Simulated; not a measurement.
Computed with an electronic-structure code on PBE0-D4/def2-TZVP structures; ΔE is electronic, products minus reactants. CCSD(T)/CBS adds triple-zeta CCSD(T) − MP2 to the extrapolated MP2 energy (def2 sets, frozen cores). DFT in def2-TZVPP. B3LYP here is the variant with VWN-RPA as its local correlation; programs differ in this. One conformer a species, not always the lowest.

`C[Si](C)(C)[Al]([F])[F]` + `BC1CC1` → `[F][Al]([F])[CH]1CC1` + `B[Si](C)(C)C`  (redistribution)

`C[Si](C)(C)[Al]([F])[F]`:

```xyz
16

C     0.510   -1.681    0.680
Si    0.026   -0.002   -0.014
C     1.550    1.079   -0.193
C    -0.789   -0.241   -1.692
Al   -1.577    1.061    1.506
F    -3.016    0.342    1.882
F    -1.313    2.525    2.221
H     1.015   -1.590    1.644
H    -0.363   -2.324    0.814
H     1.195   -2.184   -0.010
H     1.298    2.063   -0.595
H     2.267    0.610   -0.875
H     2.049    1.230    0.767
H    -1.065    0.713   -2.148
H    -0.097   -0.749   -2.372
H    -1.691   -0.852   -1.615
```

`BC1CC1`:

```xyz
11

B    -0.701    0.290   -1.418
C     0.334   -0.266   -0.456
C     0.637    0.555    0.803
C    -0.140   -0.682    0.940
H    -1.626    0.913   -0.972
H    -0.626    0.132   -2.603
H     1.179   -0.836   -0.827
H     0.127    1.504    0.911
H     1.672    0.556    1.121
H     0.345   -1.556    1.357
H    -1.200   -0.610    1.144
```

`[F][Al]([F])[CH]1CC1`:

```xyz
11

F     1.347   -2.139    0.961
Al    1.640   -0.866   -0.040
F     3.143   -0.771   -0.700
C     0.260    0.403   -0.378
C    -0.742    0.759    0.709
C    -1.194   -0.038   -0.455
H     0.504    1.229   -1.039
H    -0.666    0.263    1.669
H    -1.050    1.796    0.769
H    -1.813    0.448   -1.198
H    -1.429   -1.084   -0.297
```

`B[Si](C)(C)C`:

Cartesian coordinates in Å:
```
B 1.796 -0.911 -0.645
Si 0.068 -0.044 -0.080
C 0.229 0.204 1.786
C -1.424 -1.137 -0.422
C -0.190 1.629 -0.897
H 2.762 -0.265 -0.942
H 1.943 -2.101 -0.638
H -0.679 0.676 2.174
H 1.074 0.850 2.035
H 0.362 -0.746 2.309
H -1.554 -1.310 -1.493
H -2.341 -0.674 -0.046
H -1.314 -2.111 0.061
H -0.286 1.533 -1.982
H -1.098 2.110 -0.524
H 0.653 2.296 -0.696
```

| level | ΔE (kJ/mol) | difference from CCSD(T)/CBS |
| --- | --- | --- |
| PBE-D4 | 67.1 | 13.3 |
| r2SCAN-D4 | 58.5 | 4.7 |
| PBE0-D4 | 62.9 | 9.1 |
| B3LYP-D4 | 59.3 | 5.5 |
| ωB97X-V | 55.4 | 1.6 |
| ωB97M-V | 54.6 | 0.8 |
| B2PLYP | 57.2 | 3.4 |
| PBE | 67.3 | 13.5 |
| r2SCAN | 58.5 | 4.7 |
| PBE0 | 62.9 | 9.1 |
| B3LYP | 59.5 | 5.7 |
| HF/def2-TZVPP | 48.9 | -4.9 |
| MP2/def2-TZVPP | 53.7 | -0.1 |
| SCS-MP2/def2-TZVPP | 51.6 | -2.2 |
| CCSD/def2-TZVPP | 50.7 | -3.1 |
| CCSD(T)/def2-TZVPP | 52.8 | -1.0 |
| HF/def2-QZVPP | 48.8 | -5.0 |
| MP2/def2-QZVPP | 54.3 | 0.5 |
| SCS-MP2/def2-QZVPP | 52.0 | -1.8 |
| HF/CBS(def2) | 48.8 | -5.0 |
| MP2/CBS(def2) | 54.7 | 0.9 |
| CCSD/CBS(def2) | 51.7 | -2.1 |
| CCSD(T)/CBS | 53.8 | 0 |

Largest T1 diagnostic among the species: 0.012.

From PBE to PBE0 (25 % exact exchange), in def2-TZVPP and without D4, ΔE moves by −4.3 kJ/mol. In def2-TZVPP, CCSD(T) changes the Hartree–Fock value by +3.9 kJ/mol (the triples alone add +2.1 kJ/mol) and MP2 changes it by +4.8 kJ/mol.

CCSD(T)/CBS has its own doubt, a few kJ/mol and more with outer-core shells, so smaller differences from it don't rank the levels.

Wall-clock times of runs on species here (11 to 16 atoms): PBE-D4/def2-TZVPP single point (4 runs), 2.1 to 3.9 s each on 2 to 4 threads, plus one NVIDIA H100 GPU for one of the runs; B3LYP-D4/def2-TZVPP single point (4 runs), 2.9 to 8.5 s each on 2 to 4 threads, plus one NVIDIA H100 GPU for one of the runs; wB97X-V/def2-TZVPP single point (4 runs), 3.6 to 13 s each on 2 to 4 threads, plus one NVIDIA H100 GPU for one of the runs; wB97M-V/def2-TZVPP single point (4 runs), 4.5 to 19 s each on 2 to 4 threads, plus one NVIDIA H100 GPU for one of the runs; MP2/def2-QZVPP single point (4 runs), 5.5 to 47 s each on 2 to 4 threads, plus one NVIDIA H100 GPU for one of the runs; PBE0-D4/def2-TZVP vibrational analysis (3 runs), 1.8 to 4.7 min each on 2 to 4 threads, plus one NVIDIA H100 GPU for one of the runs. They ran on various AMD EPYC and Arm Neoverse processors. The hosts and some GPUs were shared, so the times are rough. The program was a development build.
